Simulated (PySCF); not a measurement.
**Relatives of 2,4-difluoroaniline: ionisation energy (adiabatic, 0 K with zero-point energy, eV)**

Energies: ωB97X-D3(BJ)/ma-def2-TZVP (PySCF, density fitting, integration grid level 2) on PBE0-D3(BJ)/def2-SVP structures. Zero-point energies come from unscaled PBE0-D3(BJ)/def2-SVP harmonic frequencies.

Starting point: 2,4-difluoroaniline, `Nc1ccc(F)cc1F` (C6H5F2N), 7.78.

```jsonl
{"molecule": "4-fluoroaniline, Nc1ccc(F)cc1 (C6H6FN)", "value": "7.61", "change": "-0.17"}
{"molecule": "4-fluorotoluene, Cc1ccc(F)cc1 (C7H7F)", "value": "8.62", "change": "0.84"}
{"molecule": "3-fluorotoluene, Cc1cccc(F)c1 (C7H7F)", "value": "8.76", "change": "0.98"}
{"molecule": "1,2,4-trifluorobenzene, Fc1ccc(F)c(F)c1 (C6H3F3)", "value": "9.14", "change": "1.36"}
{"molecule": "3-fluorobenzonitrile, N#Cc1cccc(F)c1 (C7H4FN)", "value": "9.66", "change": "1.88"}
```

Gas phase, one low conformer a species, no spin-orbit coupling; the best conformer of a species may have been missed, which can turn small differences round.

How does the value change on going from the starting point to `Fc1ccc(F)c(Cl)c1` (C6H3ClF2)?

It rises by 1.28 to 9.06.

Cost: 7 timed runs behind this (inputs of 12 to 15 atoms) took 29 to 41 min of wall time each (median 38 min), on one thread of Arm Neoverse V1 or Arm Neoverse V2. The hosts were shared, so the times are rough.
